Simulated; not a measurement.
The numbers below are computed, except where a source is named.
Cn, 112 electrons, occupied as [Rn] 5f14 6d8 7s2 7p2 (a chosen configuration; the ground configuration is not known). Level of theory: scalar-relativistic Kohn-Sham, PBE, spin-polarised, spherical densities, finite nucleus; open shells are filled with parallel spins first (spin-orbit coupling, left out, can overturn this in heavy ions); Fermi nuclear charge, rms radius 6.07 fm (estimated from 0.836 A^(1/3) + 0.57 fm) (a radial shooting solver on a logarithmic mesh with Libxc functionals).

X-ray form factor f0, the Fourier transform of the density (f0(0) = 112):

sin(theta)/lambda (1/angstrom),f0 (electrons)
0.05,110.346
0.1,106.264
0.15,101.161
0.2,95.830
0.25,90.609
0.3,85.647
0.4,76.691
0.5,69.024
0.6,62.495
0.8,52.169
1,44.575
1.25,37.701
1.5,32.610
2,24.833

The run behind this took 0.37 s of wall time on one thread (processor not recorded).
